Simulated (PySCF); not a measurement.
Job file and geometry (Å, from GFN2-xTB) of an NMR shielding run on SMILES C=C[S][GeH2][CH2]C(C)=S, C$_{5}$H$_{10}$GeS$_{2}$, PySCF 2.14.0, density-fitted response routines, GIAO PBE0/pcSseg-1 NMR shielding, non-relativistic, gas phase; density fitting, a coarse starting grid and PySCF grid level 2 are the driver's defaults:

```
$ OMP_NUM_THREADS=1 python probes_run.py task.json out

{"job": {"kind": "nmr", "xc": "PBE0", "basis": "pcSseg-1"}, "charge": 0, "multiplicity": 1}
C      3.547823     0.159259    -0.131681
C      2.731896     0.774274     0.704903
S      0.991102     0.592516     0.846801
Ge     0.448603    -0.914157    -0.697065
C     -1.539053    -1.155610    -0.578913
C     -2.181651     0.100169    -1.010591
C     -2.649938     1.026914     0.053222
S     -2.311073     0.468874    -2.592259
H      3.203172    -0.562104    -0.858263
H      4.603785     0.367501    -0.115441
H      3.082848     1.495734     1.426858
H      1.139086    -2.242067    -0.419477
H      0.821818    -0.445081    -2.082486
H     -1.778926    -1.973056    -1.258119
H     -1.812175    -1.435050     0.439917
H     -1.851537     1.189241     0.780281
H     -3.492697     0.579071     0.583796
H     -2.961843     1.979888    -0.367900
```

Question: What does the program print?

Answer: 
```
coarse grid: 70672 points
cycle   1  E = -3068.7504677755  dE =  2.068e-01  |g| = 9.674e-01  |ddm| = 4.071e+00
cycle   2  E = -3068.6618790201  dE =  8.859e-02  |g| = 1.123e+00  |ddm| = 1.587e+00
cycle   3  E = -3068.8385375948  dE = -1.767e-01  |g| = 2.540e-01  |ddm| = 1.201e+00
cycle   4  E = -3068.8542749713  dE = -1.574e-02  |g| = 9.988e-02  |ddm| = 3.892e-01
cycle   5  E = -3068.8567273092  dE = -2.452e-03  |g| = 1.333e-02  |ddm| = 1.195e-01
cycle   6  E = -3068.8567725187  dE = -4.521e-05  |g| = 3.237e-03  |ddm| = 1.914e-02
cycle   7  E = -3068.8567747847  dE = -2.266e-06  |g| = 1.111e-03  |ddm| = 3.942e-03
final grid: 146296 points
cycle   8  E = -3068.8567626386  dE =  5.029e-07  |g| = 1.802e-03  |ddm| = 3.568e-03
cycle   9  E = -3068.8567605567  dE =  2.082e-06  |g| = 3.285e-03  |ddm| = 5.032e-03
cycle  10  E = -3068.8567635264  dE = -2.970e-06  |g| = 2.607e-04  |ddm| = 3.323e-03
cycle  11  E = -3068.8567635432  dE = -1.674e-08  |g| = 6.686e-05  |ddm| = 3.218e-04
cycle  12  E = -3068.8567635443  dE = -1.136e-09  |g| = 9.750e-06  |ddm| = 7.608e-05
cycle  13  E = -3068.8567635443  dE = -1.182e-11  |g| = 3.595e-06  |ddm| = 1.250e-05
converged SCF energy = -3068.8567635443

GIAO shielding tensors (ppm)
atom      isotropic    diamagn.    paramagn.     s11        s22        s33       span
  0 C       68.432     255.517    -187.085    -37.581     83.838    159.038    196.619
  1 C       47.870     259.380    -211.510    -60.783     53.865    150.527    211.311
  2 S      585.800    1061.270    -475.470    400.221    495.990    861.188    460.967
  3 Ge    1386.486    2758.574   -1372.088   1285.184   1405.552   1468.722    183.538
  4 C      140.276     253.825    -113.549    106.651    137.374    176.802     70.151
  5 C      -83.816     260.046    -343.861   -257.634   -142.418    148.604    406.237
  6 C      141.136     248.262    -107.126    119.168    123.666    180.573     61.405
  7 S     -422.866    1057.036   -1479.902  -1484.800   -355.941    572.145   2056.945
  8 H       26.685      32.212      -5.528     23.540     24.080     32.435      8.895
  9 H       26.251      26.583      -0.332     23.592     24.499     30.662      7.070
 10 H       25.370      29.391      -4.021     21.534     24.815     29.760      8.226
 11 H       26.318      30.526      -4.209     19.910     21.425     37.618     17.708
 12 H       26.741      30.855      -4.114     20.276     22.527     37.419     17.143
 13 H       28.131      31.623      -3.492     24.547     26.021     33.825      9.278
 14 H       28.139      32.804      -4.665     25.302     27.068     32.048      6.746
 15 H       28.452      31.315      -2.863     23.961     29.624     31.772      7.811
 16 H       28.719      27.766       0.954     25.572     27.239     33.347      7.775
 17 H       28.547      29.448      -0.901     25.165     27.934     32.543      7.378
```

Relativistic effects, spin–orbit coupling among them, are left out; they matter for Ge and for the light atoms bonded to it.

Size and cost of the density-fitted run: 224 basis functions, 94 s wall time on 1 thread of an Arm Neoverse N1, shared host; peak memory 1 GiB.
